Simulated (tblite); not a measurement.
C6H9OSi (doublet state).
Structure used (GFN2-xTB), in Å, numbered top down from 1:
```xyz
17
C6H9OSi angstrom
C     -0.2783    2.2623   -1.3278
C      0.1177    1.1816   -0.9957
C      0.5986   -0.1049   -0.5610
Si     1.9661    0.1085    0.7737
C     -0.5446   -0.9424    0.0799
C     -0.8167   -0.4626    1.4375
C     -1.7195   -0.8390   -0.8828
O     -2.8068   -0.4064   -0.6478
H     -0.6335    3.1997   -1.6354
H      0.9856   -0.6393   -1.4347
H      1.5874    1.1140    1.7580
H      2.1927   -1.2055    1.3750
H      3.1731    0.5399    0.0594
H     -0.2316   -1.9928    0.0902
H     -1.0089   -1.1539    2.2355
H     -1.1397    0.5542    1.5625
H     -1.4487   -1.2013   -1.8962
```

Calculated harmonic vibrations of the isolated species, GFN2-xTB (tblite), most abundant isotopes, no scaling. The method is semi-empirical: single wavenumbers can be off by several per cent or more. Modes of hydrogen on silicon can be 10 to 20 % off. One conformer, not necessarily the lowest. Open shells enter through the occupations alone, without spin polarisation, and single modes of such species can be off by tens of per cent.

Harmonic wavenumbers (cm⁻¹): 41.0, 56.6, 117.9, 126.3, 159.7, 181.4, 238.6, 256.3, 293.9, 313.4, 376.2, 487.0, 550.3, 571.0, 593.7, 620.8, 657.5, 688.4, 733.5, 756.1, 787.9, 795.7, 845.4, 883.9, 954.8, 985.9, 1067.3, 1105.2, 1162.2, 1179.0, 1242.6, 1290.5, 1371.2, 1402.7, 1797.2, 2238.7, 2272.1, 2277.8, 2321.0, 2726.8, 2913.0, 2921.1, 3124.9, 3168.7, 3400.0.

A = 2454, B = 1326, C = 1007 MHz; mass 125.042 u (most abundant isotopes); point group C1, symmetry number 1; spin multiplicity 2.

Question: Zero-point energy?

Answer: Half the sum of the wavenumbers: 26028 cm⁻¹ = 74.42 kcal/mol.

Question: What is S at 200 K and 1 bar for an ideal gas of classical rigid rotors and harmonic oscillators?

Answer: Translation 38.43, rotation 27.78, vibration 21.93, spin (R ln 2) 1.38: S = 89.5 cal/(mol K).

Question: And Cp and H(200 K) − H(0)?

Answer: Cp = 31.41 cal/(mol K), of which vibrations give 23.46 (their classical limit is 45 R = 89.4); H(200 K) − H(0) = 3.97 kcal/mol without the zero-point energy, 2.38 from vibrations.

Question: Which modes carry the vibrational entropy at 200 K?

Answer: 41.0 cm⁻¹: 4.42; 56.6 cm⁻¹: 3.79; 117.9 cm⁻¹: 2.37; 126.3 cm⁻¹: 2.24; 159.7 cm⁻¹: 1.82; 181.4 cm⁻¹: 1.59 cal/(mol K); the other 39 give 5.70 together.

Question: Blend soft modes into free rotors: weight 1/[1 + (100 cm⁻¹/ν̃)⁴] for the oscillator and the rest for a rotor with moment μB/(μ + B), μ = h/(8π²ν), B = 10⁻⁴⁴ kg m². What vibrational entropy results?

Answer: 20.25 cal/(mol K) in place of 21.93, which changes −T·S at 200 K by +0.34 kcal/mol.

Question: How do the functions run with temperature in this model?

Answer: 
```csv
T (K),S (cal/(mol K)),Cp (cal/(mol K)),H − H(0) (kcal/mol),G − H(0) (kcal/mol),ln q(vib)
50,60.3,13.8,0.52,-2.50,0.66
100,72.0,20.3,1.38,-5.82,2.05
298.15,104.0,41.6,7.56,-23.44,7.96
373.15,114.1,48.2,10.94,-31.63,10.14
500,129.5,57.1,17.65,-47.09,13.72
750,155.1,69.0,33.54,-82.78,20.25
1000,176.1,76.7,51.82,-124.26,26.08
```

q(vib) and H(0) count from the zero-point level.

Question: What must be added to the electronic energy to get the Gibbs energy at 200 K and 1 bar?

Answer: ZPE + [H(200 K) − H(0)] − T·S = 74.42 + 3.97 − 17.90 = 60.49 kcal/mol.

Hindered rotation and anharmonicity are outside this model. Other conformers, if any are populated, would add a mixing term that is left out. The structure is chiral; the term R ln 2 for an equal mix with its mirror image is left out.

Time: 0.65 s wall. Hardware: an Arm Neoverse V1 with one thread, shared host with 32 logical CPUs at a one-minute load of 33. This covers the Hessian and the dipole derivatives.
